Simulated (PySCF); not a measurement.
Intended: C2H7BFN (SMILES CN(C)BF), singlet, geometry from GFN2-xTB, PBE/6-31G, TDA (PySCF).

PySCF was given this input:
```python
from pyscf import gto, scf, dft, tdscf

mol = gto.M(
    atom='''
B     0.35289219   -0.92109293    0.53448699
H     0.28675516   -1.33363356    1.62801690
F     0.99046068   -1.66452632   -0.37802504
N    -0.19216122    0.28829975    0.14400111
C    -0.11210802    0.80124372   -1.20736395
C    -0.90147280    1.17619112    1.03516186
H    -1.11524947    0.94686308   -1.61902885
H     0.40915287    1.76307505   -1.21891173
H     0.42922823    0.09647472   -1.83211443
H    -0.40242326    2.14899775    1.08178065
H    -1.92525051    1.33362914    0.68207695
H    -0.93420668    0.74808810    2.03317569
''',
    basis='sto-3g',
    verbose=4,
)

mf = dft.RKS(mol)
mf.xc = 'pbe'
mf.kernel()
td = mf.TDA()
td.nstates = 5
td.kernel()
td.analyze()
```

It wrote (shortened):

```
PySCF version 2.14.0

[INPUT] verbose = 4
[INPUT] num. atoms = 12
[INPUT] num. electrons = 40
[INPUT] charge = 0
[INPUT] spin (= nelec alpha-beta = 2S) = 0
[INPUT] symmetry False subgroup None
[INPUT] Mole.unit = angstrom
[INPUT] Symbol           X                Y                Z      unit          X                Y                Z       unit  Magmom
[...]
nuclear repulsion = 175.156364251653
number of shells = 22
number of NR pGTOs = 96
number of NR cGTOs = 32
basis = sto-3g
ecp = {}

******** <class 'pyscf.dft.rks.RKS'> ********
method = RKS
initial guess = minao
damping factor = 0
level_shift factor = 0
DIIS = <class 'pyscf.scf.diis.CDIIS'>
diis_start_cycle = 1
diis_space = 8
diis_damp = 0
SCF conv_tol = 1e-09
SCF conv_tol_grad = None
SCF max_cycles = 50
direct_scf = True
direct_scf_tol = 1e-13
XC library pyscf.dft.libxc version 7.1.2
    S. Lehtola, C. Steigemann, M. J. T. Oliveira, and M. A. L. Marques,  SoftwareX 7, 1–5 (2018)
XC functionals = pbe
    J. P. Perdew, K. Burke, and M. Ernzerhof,  Phys. Rev. Lett. 77, 3865 (1996)
    J. P. Perdew, K. Burke, and M. Ernzerhof,  Phys. Rev. Lett. 78, 1396 (1997)
    J. P. Perdew, K. Burke, and M. Ernzerhof,  Phys. Rev. Lett. 77, 3865 (1996)
    J. P. Perdew, K. Burke, and M. Ernzerhof,  Phys. Rev. Lett. 78, 1396 (1997)
radial grids:
    Treutler-Ahlrichs [JCP 102, 346 (1995); DOI:10.1063/1.469408] (M4) radial grids

becke partition: Becke, JCP 88, 2547 (1988); DOI:10.1063/1.454033
pruning grids: <function nwchem_prune>
grids dens level: 3
symmetrized grids: False
atomic radii adjust function: <function treutler_atomic_radii_adjust>
small_rho_cutoff = 0
Set gradient conv threshold to 3.16228e-05
Initial guess from minao.
tot grids = 139104
init E= -256.542680521306
[...]
cycle= 1 E= -256.165126268264  delta_E= 0.378  |g|= 0.373  |ddm|=  4.2
[...]
cycle= 2 E= -256.040155195186  delta_E= 0.125  |g|= 0.786  |ddm|= 1.45
[...]
cycle= 3 E= -256.211227607254  delta_E= -0.171  |g|= 0.147  |ddm|= 0.938
[...]
cycle= 4 E= -256.216766615859  delta_E= -0.00554  |g|= 0.0458  |ddm|= 0.241
[...]
cycle= 5 E= -256.217489634216  delta_E= -0.000723  |g|= 0.00649  |ddm|= 0.0726
[...]
cycle= 6 E= -256.217504265245  delta_E= -1.46e-05  |g|= 0.000994  |ddm|= 0.00929
[...]
cycle= 7 E= -256.217504595278  delta_E= -3.3e-07  |g|= 0.000241  |ddm|= 0.00152
[...]
cycle= 8 E= -256.217504614418  delta_E= -1.91e-08  |g|= 3.65e-05  |ddm|= 0.000389
[...]
cycle= 9 E= -256.217504614912  delta_E= -4.93e-10  |g|= 5.53e-06  |ddm|= 6.05e-05
[...]
Extra cycle  E= -256.21750461489  delta_E= 2.13e-11  |g|= 9.82e-06  |ddm|= 2.11e-05
converged SCF energy = -256.21750461489

******** <class 'pyscf.tdscf.rks.TDA'> for <class 'pyscf.dft.rks.RKS'> ********
nstates = 5 singlet
deg_eia_thresh = 1.000e-03
wfnsym = None
conv_tol = 1e-05
eigh lindep = 1e-12
eigh level_shift = 0
eigh max_cycle = 100

Excitation energies (eV)
[ 7.77737209  9.57829241 10.90252377 11.68039757 11.81569814]

** Singlet excitation energies and oscillator strengths **
Excited State   1:      7.77737 eV    159.42 nm  f=0.0029
      19 -> 21        0.70653
Excited State   2:      9.57829 eV    129.44 nm  f=0.4728
      20 -> 21        0.66674
Excited State   3:     10.90252 eV    113.72 nm  f=0.0014
      17 -> 21        0.70527
Excited State   4:     11.68040 eV    106.15 nm  f=0.0022
      16 -> 21       -0.65593
      20 -> 22       -0.23027
Excited State   5:     11.81570 eV    104.93 nm  f=0.0003
      15 -> 21        0.23275
      16 -> 21       -0.12967
      20 -> 22        0.12760
      20 -> 23       -0.64028

** Transition electric dipole moments (AU) **
state          X           Y           Z        Dip. S.      Osc.
  1        -0.1056     -0.0565     -0.0277      0.0151      0.0029
  2         0.6229     -1.2601      0.1974      2.0148      0.4728
  3        -0.0624     -0.0334     -0.0164      0.0053      0.0014
  4        -0.0759     -0.0406     -0.0199      0.0078      0.0022
  5         0.0288      0.0154      0.0076      0.0011      0.0003

** Transition velocity dipole moments (imaginary part, AU) **
state          X           Y           Z        Dip. S.      Osc.
  1        -0.0231     -0.0123     -0.0061      0.0007      0.0017
  2         0.0248     -0.0848      0.0784      0.0140      0.0264
  3         0.0293      0.0157      0.0077      0.0012      0.0019
  4         0.0102      0.0055      0.0027      0.0001      0.0002
  5        -0.0349     -0.0187     -0.0092      0.0016      0.0025

** Transition magnetic dipole moments (imaginary part, AU) **
state          X           Y           Z
  1        -0.4254      0.5301      0.5392
  2         0.0074      0.0039      0.0019
  3        -0.3330      1.0237     -0.8197
  4        -0.3244      0.2027      0.8224
  5        -0.0059     -0.1190      0.2654
```

Problem. Diagnose this run.

Solution. A minimal basis was used for excited states. The run ends without an error and gives excitation energies of 7.78, 9.58, 10.90, 11.68, 11.82 eV, where the intended input gives 7.67, 7.78, 8.34, 8.75, 8.98 eV. Mend: 6-31G, as intended. That basis still has no diffuse or polarisation functions, so its excitation energies are not converged with the basis either.
```diff
 ''',
-    basis='sto-3g',
+    basis='6-31g',
 )
```
